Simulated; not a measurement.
`CBC[SiH2]O` + `[AlH2][SiH2][SiH2]Cl` → `CB[SiH2][SiH2][AlH2]` + `O[SiH2]CCl`  (redistribution)

Gas-phase electronic energies from the program, PBE0-D4/def2-TZVP geometries. CBS: MP2 limit from def2 TZ/QZ plus the TZ coupled-cluster correction, frozen cores. DFT in def2-TZVPP. B3LYP here is the variant with VWN-RPA as its local correlation; programs differ in this. Each species was taken in one conformer, which may not be the lowest. Close contacts that the SMILES don't draw, and that count in the energies: Cl···Al 2.53 Å in `[AlH2][SiH2][SiH2]Cl`.

| level | ΔE (kcal/mol) | difference from CCSD(T)/CBS |
| --- | --- | --- |
| BLYP-D4 | 48.8 | -2.7 |
| r2SCAN-D4 | 51.9 | 0.4 |
| B3LYP-D4 | 50.5 | -1.0 |
| CAM-B3LYP-D4 | 51.8 | 0.3 |
| ωB97X-V | 51.1 | -0.4 |
| PBE-QIDH | 53.0 | 1.5 |
| revPBE | 49.3 | -2.2 |
| BLYP | 50.0 | -1.5 |
| r2SCANh | 52.5 | 1.0 |
| r2SCAN0 | 53.1 | 1.6 |
| CCSD(T)/def2-SVP | 52.0 | 0.5 |
| HF/def2-TZVPP | 53.2 | 1.7 |
| CCSD(T)/def2-TZVPP | 51.2 | -0.3 |
| HF/def2-QZVPP | 53.4 | 1.9 |
| SCS-MP2/def2-QZVPP | 53.3 | 1.8 |
| HF/CBS(def2) | 53.4 | 1.9 |
| CCSD(T)/CBS | 51.5 | 0 |

Largest T1 diagnostic among the species: 0.014.

From BLYP to BHLYP (50 % exact exchange), in def2-TZVPP and without D4, ΔE moves by +3.1 kcal/mol. Leaving LDA and LC-ωPBE aside and taking each functional with its dispersion term where it has one, the values, not all of them listed here, spread over 5.4 kcal/mol, from revPBE-D4 to ωB97M-V. LDA lies +0.8 kcal/mol from PBE without D4.

CCSD(T)/CBS has its own doubt, a few kJ/mol and more with outer-core shells, so smaller differences from it don't rank the levels.

Wall-clock times of runs on species here (9 to 15 atoms): revPBE-D4/def2-TZVPP single point (4 runs), 2.8 to 3.5 s each; CCSD(T)/def2-SVP single point (4 runs), 3.3 to 9 s each; B97M-V/def2-TZVPP single point (4 runs), 9.5 to 16 s each; CCSD(T)/def2-TZVPP single point (4 runs), 1.7 to 20 min each. They ran on 2 to 4 threads of various AMD EPYC and Arm Neoverse processors. The hosts were shared, and the program was a development build.
